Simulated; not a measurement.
Task: All-electron atom: the neptunium ion Np7+ in [Hg] 5f1 6p5. Calculated with a radial shooting solver on a logarithmic mesh with Libxc functionals: scalar-relativistic Kohn-Sham, BLYP, spin-polarised, spherical densities, finite nucleus; open shells are filled with parallel spins first (spin-orbit coupling, left out, can overturn this in heavy ions); Fermi nuclear charge, rms radius 5.7436 fm. Some entries of the table are withheld. Estimate them.

orbital,occ.,eigenvalue (eV),<r^2> (bohr^2),r(max) (bohr)
1s up,1,-119127.5,0.0002540,0.007972
1s down,1,-119127.5,0.0002540,0.007972
2s up,1,-22446.67,0.003789,0.04752
2s down,1,-22446.64,0.003789,0.04752
2p up,3,-18608.94,0.003405,0.04071
2p down,3,-18608.89,0.003405,0.04071
3s up,1,-5759.791,0.02426,0.1346
3s down,1,-5759.625,0.02426,0.1346
3p up,3,-4696.692,0.02611,0.1376
3p down,3,-4696.518,0.02611,0.1376
3d up,5,-3786.125,0.02176,0.1125
3d down,5,-3785.982,0.02176,0.1125
4s up,1,-1547.666,0.1117,0.2994
4s down,1,-1547.523,0.1117,0.2994
4p up,3,-1200.235,0.1307,0.3204
4p down,3,-1200.103,0.1307,0.3204
4d up,5,-854.8381,0.1424,0.3234
4d down,5,-854.6937,0.1424,0.3234
4f up,7,-490.8277,0.1408,0.2802
4f down,7,-490.6343,0.1408,0.2802
5s up,1,-418.2593,0.4736,0.6200
5s down,1,-417.6802,0.4730,0.6198
5p up,3,-309.5033,0.5994,0.6885
5p down,3,-308.7937,0.5984,0.6882
5d up,5,-195.4953,(1),0.7742
5d down,5,-194.6013,(2),0.7735
6s up,1,-132.8011,2.020,1.277
6s down,1,-131.3391,2.022,1.276
6p up,3,-102.0906,2.737,1.477
6p down,2,-100.6779,2.755,1.478
5f up,1,-89.5565,1.527,0.9645
5f down,0,-88.3362,1.522,0.9610

Result: 
(1) 5d up <r^2> (bohr^2): 0.8133
(2) 5d down <r^2> (bohr^2): 0.8105

Time and hardware: the run behind this took 0.42 s of wall time on one thread (processor not recorded).
